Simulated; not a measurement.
Reaction (redistribution): `C[SiH]([SiH3])[SeH]` + `N[BH][GeH3]` → `C[SiH]([SiH3])BN` + `[GeH3][SeH]`

Program: an electronic-structure code. Geometries: PBE0-D4/def2-TZVP. ΔE: electronic, gas phase. CBS: MP2 limit from def2 TZ/QZ plus the TZ coupled-cluster correction, frozen cores. Functionals use def2-TZVPP. For Ge, Se outer-core shells are correlated without core-valence functions, which leaves a few kJ/mol of doubt a bond. Scalar relativity is left out up to krypton. One conformer a species, not always the lowest.

| level | ΔE (eV) |
| --- | --- |
| PBE0-D4 | 0.19 |
| HF/def2-TZVPP | 0.15 |
| MP2/def2-TZVPP | 0.25 |
| MP2/def2-QZVPP | 0.28 |

Task: What does CCSD(T)/CBS give? (Best estimate.)

Result: The calculation gave: +0.27 eV. The listed levels differ from it by -0.08, -0.12, -0.02, 0.01 eV.

Largest T1 diagnostic among the species: 0.013.

In def2-TZVPP, CCSD(T) changes the Hartree–Fock value by +0.06 eV (the triples alone add +0.00 eV) and MP2 changes it by +0.10 eV.

CCSD(T)/CBS has its own doubt, a few kJ/mol and more with outer-core shells, so smaller differences from it don't rank the levels.

Wall-clock times of runs on species here (6 to 15 atoms): PBE0-D4/def2-TZVPP single point (4 runs), 1.1 to 4.9 s each; CCSD(T)/def2-TZVPP single point (4 runs), 22 s to 16 min each. They ran on 2 to 4 threads of various AMD EPYC and Arm Neoverse processors. The hosts were shared, and the program was a development build.
